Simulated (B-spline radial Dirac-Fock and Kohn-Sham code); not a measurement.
**Ionisation of each subshell: U⁶⁶⁺**

System: uranium as U⁶⁶⁺, configuration [Ar] 3d8; nuclear rms radius 5.8571 fm (A = 238).

Input file task.json (cfg lists n, l and occupation; rrms is the nuclear radius in fm):

```json
{"items": [{
  "Z": 92,
  "q": 66,
  "cfg": [[1, 0, 2], [2, 0, 2], [2, 1, 6], [3, 0, 2], [3, 1, 6], [3, 2, 8]],
  "A": 238,
  "rrms": 5.8571,
  "do": ["binding"]
}]}
```

Run with: `python xray_run.py task.json out`

These are calculated numbers from a radial B-spline solver; the model is relaxed Dirac-Fock hole states (ΔSCF) with Breit and QED corrections and a finite nucleus. No correlation. Energies are counted from the vacuum level.

All terms are in eV, carry their sign (relaxation lowers the binding energy) and add up to the binding energy; ⟨r⟩ is the mean radius of the orbital in the initial state.

```
subshell  −ε (Koopmans)  relaxation    Gaunt  retardation      QED  binding energy  ⟨r⟩ (bohr)
       K       121014.8      -54.50  -527.90        50.29  -256.57        120226.2       0.014
      L1        26384.2      -18.10   -65.55         5.05   -42.94         26262.7       0.056
      L2        25604.2      -22.70  -109.07        10.08    -3.63         25478.9       0.046
      L3        21741.7      -17.93   -69.28        16.27    -5.85         21664.9       0.056
      M1         9726.6       -2.72   -15.37         1.38   -10.84          9699.0       0.143
      M2         9388.6       -3.43   -24.77         2.15    -1.39               ?       0.134
      M3         8429.4       -2.49   -15.77         3.92    -1.84          8413.2       0.150
    M4,5         7826.6       -3.49    -9.88         1.46     0.21          7814.9       0.134
```

Task: Which binding energy belongs in the row of M2?

Result: 9361.2 eV, the sum of the terms in that row (to rounding).

For the deepest level, K (1s), the Breit terms make up -0.397 % of the binding energy, QED -0.213 % and orbital relaxation -0.045 %.

Spin-orbit splittings: 2p 3814.0 eV, 3p 948.0 eV.

Going to the tabulated ground configuration of the next ion removes an electron from M4,5 (3d), computed at 7814.9 eV. NIST lists 7730 ± 40 eV as the ionisation energy of this species (theoretical), -84.86 eV from the computed value. Where a p, d or f shell is open in either ion the computed value averages over both j values and all terms, while the table refers to the lowest levels; that difference holds spin-orbit splitting (largest in heavy or highly charged ions), term energies where several electrons share open shells, and correlation, and it can reach 10 % or more.
